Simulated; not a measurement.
`C[N](C)[Zn][F]` + H₂O → `C[N](C)[Zn][OH]` + H–F  (formal hydrolysis of a Zn–F bond)

Calculated with an electronic-structure code (gas phase, PBE0-D4/def2-TZVP geometries, no zero-point term in ΔE). CCSD(T)/CBS is the MP2 limit (def2-TZVPP, def2-QZVPP) plus CCSD(T) − MP2 in def2-TZVPP, frozen cores. This one scheme is used for every species. Functionals use def2-TZVPP. B3LYP here is the variant with VWN-RPA as its local correlation; programs differ in this. Scalar relativity is left out up to krypton. Each species was taken in one conformer, which may not be the lowest.

```csv
level,ΔE (kcal/mol)
PBE-D4,7.5
BLYP-D4,8.2
B3LYP-D4,8.4
B2PLYP,8.0
r2SCANh,8.3
CCSD/def2-SVP,10.7
SCS-MP2/def2-QZVPP,7.8
MP2/CBS(def2),6.9
```

Problem. What does CCSD(T)/CBS give? (Estimate.)

Solution. Computed: +7.9 kcal/mol. The listed levels differ from it by -0.4, 0.3, 0.5, 0.1, 0.4, 2.8, -0.1, -1.0 kcal/mol.

Problem. What do rigid-rotor, harmonic-oscillator terms from PBE0-D4/def2-TZVP frequencies (298.15 K, 1 bar) make of the CCSD(T)/CBS value? (Best estimate.)

Solution. The calculation gave: ΔZPE = -0.6 kcal/mol, ΔH = +7.4 kcal/mol, ΔS = -9 J/(mol·K), ΔG = +8.1 kcal/mol. Modes under 50 cm⁻¹ make the entropy rough.

Largest T1 diagnostic among the species: 0.016.

In def2-TZVPP, CCSD(T) changes the Hartree–Fock value by −4.3 kcal/mol (the triples alone add −0.7 kcal/mol) and MP2 by −5.3 kcal/mol. Leaving LDA and LC-ωPBE aside and taking each functional with its dispersion term where it has one, the values, not all of them listed here, spread over 1.7 kcal/mol, from PBE-D4 to BHLYP-D4. LDA lies −1.8 kcal/mol from PBE without D4.

CCSD(T)/CBS has its own doubt, a few kJ/mol, so smaller differences from it don't rank the levels.

Wall-clock times of runs on species here (2 to 12 atoms): CCSD(T)/def2-SVP single point (2 runs), 0.15 s each on 2 threads; BLYP-D4/def2-TZVPP single point (4 runs), 0.15 to 3.2 s each on 2 to 4 threads; B3LYP-D4/def2-TZVPP single point (4 runs), 0.25 to 8.5 s each on 2 to 4 threads; PBE0-D4/def2-TZVP vibrational analysis (4 runs), 0.8 s to 3.8 min each on 2 to 4 threads. The processor was Arm Neoverse V1 (where recorded). Some hosts were shared, so the times are rough. The program was a development build.
